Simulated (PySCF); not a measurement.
C4H6ClF. Atoms are numbered in the order given.

```xyz
12

C      2.5738    -0.3495     1.0138
C      1.4997    -1.1131     0.2335
C      0.3398    -0.2439    -0.1401
F      0.6845     0.8126    -0.8875
C     -0.9326    -0.4324     0.2128
Cl    -2.2008     0.6327    -0.2653
H      2.9385     0.5099     0.4314
H      2.1719     0.0305     1.9661
H      3.4317    -1.0016     1.2367
H      1.9324    -1.5202    -0.6972
H      1.1238    -1.9692     0.8142
H     -1.2294    -1.2845     0.8252
```

Geometry: ωB97X-D3(BJ)/def2-SVP. The structure was generated by enumeration; whether it is a known compound was not checked. One conformer was computed; it need not be the lowest.

These are PBE/def2-TZVP run with PySCF values and carry that method's errors.

ESP charges are fitted to the potential on shells at 1.4 to 2.0 van der Waals radii. Atomic charges (e):

```tsv
atom	IAO	Löwdin	meta-Löwdin	ESP fit
C1	-0.43	-0.31	-0.34	-0.22
C2	-0.28	-0.26	-0.21	-0.03
C3	0.28	-0.36	0.27	0.27
F4	-0.25	0.22	-0.24	-0.14
C5	-0.26	-0.49	-0.21	-0.41
Cl6	0.00	0.38	-0.03	-0.02
H7	0.15	0.13	0.12	0.08
H8	0.15	0.13	0.12	0.07
H9	0.15	0.13	0.12	0.07
H10	0.16	0.15	0.13	0.06
H11	0.15	0.15	0.12	0.05
H12	0.17	0.14	0.15	0.22
```

Computed Mayer and Wiberg (Löwdin basis) orders of the bonds:
```json
[
 {"bond": "C1–C2", "Mayer": "1.00", "Wiberg": "1.28"},
 {"bond": "C2–C3", "Mayer": "1.04", "Wiberg": "1.21"},
 {"bond": "C3–F4", "Mayer": "1.10", "Wiberg": "1.73"},
 {"bond": "C3–C5", "Mayer": "1.79", "Wiberg": "1.99"},
 {"bond": "C5–Cl6", "Mayer": "1.13", "Wiberg": "1.76"},
 {"bond": "C1–H7", "Mayer": "0.97", "Wiberg": "0.90"},
 {"bond": "C1–H8", "Mayer": "0.97", "Wiberg": "0.90"},
 {"bond": "C1–H9", "Mayer": "0.96", "Wiberg": "0.90"},
 {"bond": "C2–H10", "Mayer": "0.93", "Wiberg": "0.82"},
 {"bond": "C2–H11", "Mayer": "0.94", "Wiberg": "0.83"},
 {"bond": "C5–H12", "Mayer": "0.94", "Wiberg": "0.86"}
]
```
